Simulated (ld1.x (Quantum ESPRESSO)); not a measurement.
**PBE RRKJ dataset for neptunium (Np), scalar-relativistic all-electron reference.**

neptunium (Np), norm-conserving RRKJ (Kleinman–Bylander form), made with ld1.x (Quantum ESPRESSO) 7.5 (PBE, scalar-relativistic). Core [Xe] 4f14 5d10, reference 5f5 6s2 6p6 6d0 7s2 7p0. Waves: 6p (bound): rc 2.95 bohr; 6d (bound, empty): rc 3.45 bohr; 5f (bound): rc 1.90 bohr; 6s (bound): rc 2.15 bohr. Local part: the s channel. Core correction: Bessel-smoothed model core inside 1.20 bohr.

Occupied shells without a wave of their own: 7s. They enter only through the test configuration that unscreens the potential, and ld1.x also counts them in the model core charge.

(1) Estimate the cutoffs (Ry, on a coarse ladder) from which the occupation-weighted sum of valence levels, in a spherical-Bessel basis at the reference potential, stays within 10 and 1 mRy of its value at 400 Ry.

(2) Does the potential have ghost states?

(3) Which valence shell sets the plane-wave cutoff?

## Answers

(1) 60 Ry and 80 Ry.

(2) No extra level below or beside the all-electron valence levels (p, d, f, s tested).

(3) 5f: its level needs 60 Ry to come within 1 mRy, against 40 Ry for 6s.

No test is counted, since the test run did not reproduce the reference configuration.

ld1.x takes every shell without a wave as core, so the model core holds the 7s electrons as well and exchange and correlation see them twice. This cancels in the reference configuration, but the file is broken for other ones, and its errors say nothing about a proper core correction.

Run time: the calculation behind this took 5.4 s of wall time on one thread (processor not recorded).
